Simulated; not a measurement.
Ga2H6 (SMILES [GaH3].[GaH3]), charge 0, multiplicity 1, relaxed at each level with the program; harmonic frequencies from differences of analytic forces, average atomic masses, frozen cores.

```csv
mode,HF/def2-TZVPP (cm⁻¹),r2SCAN/def2-TZVPP (cm⁻¹),B3LYP/def2-TZVPP (cm⁻¹),MP2/cc-pVTZ (cm⁻¹),CCSD(T)/cc-pVDZ (cm⁻¹),CCSD(T)/cc-pVTZ (cm⁻¹)
1,236,212,225,218,216,214
2,238,232,226,234,233,…
3,387,426,395,410,399,404
4,469,467,454,453,449,…
5,492,483,480,470,470,…
6,688,653,646,657,644,641
7,722,672,666,689,677,674
8,784,730,727,745,732,727
9,813,760,759,775,768,759
10,863,762,776,804,797,786
11,1261,1289,1242,1260,1242,1237
12,1324,1340,1292,1337,1310,1310
13,1400,1341,1322,1390,1369,1364
14,1566,1533,1502,1535,1517,1503
15,2056,2012,1993,2033,1989,1984
16,2061,2017,1998,2039,1995,1991
17,2062,2027,2006,2040,1996,1993
18,2069,2034,2013,2046,2002,2000
```

Task: Modes are in rising order at each level. Some entries are withheld; supply them.

Result: 
- 5, CCSD(T)/cc-pVTZ (cm⁻¹): 463
- 4, CCSD(T)/cc-pVTZ (cm⁻¹): 444
- 2, CCSD(T)/cc-pVTZ (cm⁻¹): 231
